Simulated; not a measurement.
Values are calculated unless marked as measured or tabulated.
Fl, 114 electrons, occupied as [Rn] 5f14 6d10 7s2 7p2 (a chosen configuration; the ground configuration is not known).

Level of theory: Dirac Kohn-Sham, PBEsol, spin-unpolarised, spherical densities, point nucleus; open shells fill j = l - 1/2 first (a radial shooting solver on a logarithmic mesh with Libxc functionals).

Energy parts (eV):
| part | energy |
|---|---|
| total | -1359209.14 |
| kinetic | 2047138.35 |
| electron-nucleus | -3866742.73 |
| Hartree | 480052.36 |
| exchange-correlation | -19657.11 |

Orbitals (lengths in bohr, moments of r in powers of bohr):
| orbital | occ. | eigenvalue (eV) | <r^2> | <1/r> |
|---|---|---|---|---|
| 1s1/2 | 2 | -202909.0 | 0.0001294 | 203.4 |
| 2s1/2 | 2 | -41623.83 | 0.001836 | 54.75 |
| 2p1/2 | 2 | -40302.48 | 0.001182 | 54.21 |
| 2p3/2 | 4 | -28201.61 | 0.002336 | 29.37 |
| 3s1/2 | 2 | -11186.20 | 0.01226 | 18.85 |
| 3p1/2 | 2 | -10609.82 | 0.01074 | 18.62 |
| 3p3/2 | 4 | -7671.634 | 0.01676 | 12.00 |
| 3d3/2 | 4 | -6885.677 | 0.01223 | 11.90 |
| 3d5/2 | 6 | -6400.359 | 0.01373 | 10.98 |
| 4s1/2 | 2 | -3221.645 | 0.05525 | 7.926 |
| 4p1/2 | 2 | -2951.872 | 0.05377 | 7.761 |
| 4p3/2 | 4 | -2109.682 | 0.07788 | 5.519 |
| 4d3/2 | 4 | -1726.023 | 0.07365 | 5.353 |
| 4d5/2 | 6 | -1594.153 | 0.08037 | 5.024 |
| 4f5/2 | 6 | -1091.205 | 0.06837 | 4.814 |
| 4f7/2 | 8 | -1052.179 | 0.07130 | 4.692 |
| 5s1/2 | 2 | -850.2759 | 0.2124 | 3.643 |
| 5p1/2 | 2 | -731.4973 | 0.2209 | 3.508 |
| 5p3/2 | 4 | -486.9520 | 0.3159 | 2.642 |
| 5d3/2 | 4 | -324.4887 | 0.3535 | 2.442 |
| 5d5/2 | 6 | -290.6872 | 0.3861 | 2.305 |
| 5f5/2 | 6 | -98.0088 | 0.5159 | 1.948 |
| 5f7/2 | 8 | -90.6459 | 0.5408 | 1.897 |
| 6s1/2 | 2 | -160.4259 | 0.8638 | 1.626 |
| 6p1/2 | 2 | -117.2682 | 0.9848 | 1.503 |
| 6p3/2 | 4 | -64.1229 | 1.528 | 1.131 |
| 6d3/2 | 4 | -16.9387 | 2.585 | 0.8712 |
| 6d5/2 | 6 | -12.6797 | 3.041 | 0.8021 |
| 7s1/2 | 2 | -13.5022 | 5.436 | 0.5928 |
| 7p1/2 | 2 | -4.9371 | 9.102 | 0.4608 |
| 7p3/2 | 0 | -1.3231 | 23.14 | 0.2905 |

The highest occupied level is 7p1/2 at -4.937 eV. Summed over all electrons, <r^2> = 83.30 bohr^2, which gives a Langevin (diamagnetic) susceptibility term of -66 x 10^-6 cm^3/mol.

Cost: the run behind this needed 0.25 s of wall time on one thread (processor not recorded).
